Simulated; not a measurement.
`B[SiH2][SiH](N)F` + `C=N` → `B[SiH2]N=C` + `N[SiH2]F`  (cleavage of the Si–Si bond)

Program: an electronic-structure code. Geometries: PBE0-D4/def2-TZVP. ΔE: electronic, gas phase. CCSD(T)/CBS adds triple-zeta CCSD(T) − MP2 to the extrapolated MP2 energy (def2 sets, frozen cores). This one scheme is used for every species. Each species was taken in one conformer, which may not be the lowest.

```json
{"level": "MP2/def2-SVP", "ΔE (kcal/mol)": "-8.4"}
{"level": "MP2/CBS(def2)", "ΔE (kcal/mol)": "-10.0"}
```

(1) What does CCSD(T)/CBS give? (Estimate.)

Largest T1 diagnostic among the species: 0.014.

Answers

(1) The calculation gave: -7.7 kcal/mol. The listed levels differ from it by -0.7, -2.3 kcal/mol.

The D4 term adds +1.2 kcal/mol with B3LYP and +0.7 kcal/mol with PBE0; it sums over pairs of atoms, weighted by their polarisabilities, and B3LYP, whose exchange is more repulsive, gets the larger term. From PBE to PBE0 (25 % exact exchange), in def2-TZVPP and without D4, ΔE moves by −1.7 kcal/mol.

B3LYP here is the variant with VWN-RPA as its local correlation; programs differ in this.

CCSD(T)/CBS has its own doubt, a few kJ/mol and more with outer-core shells, so smaller differences from it don't rank the levels.

Wall times of runs on species here (5 to 12 atoms): CCSD(T)/def2-SVP single point (4 runs), 0.6 to 7.5 s each; PBE0-D4/def2-TZVP vibrational analysis (4 runs), 11 s to 4.3 min each. They ran on 2 to 4 threads of AMD EPYC 7B13 or Intel Xeon Platinum 8488C (where recorded). Some hosts were shared, and the program was a development build.
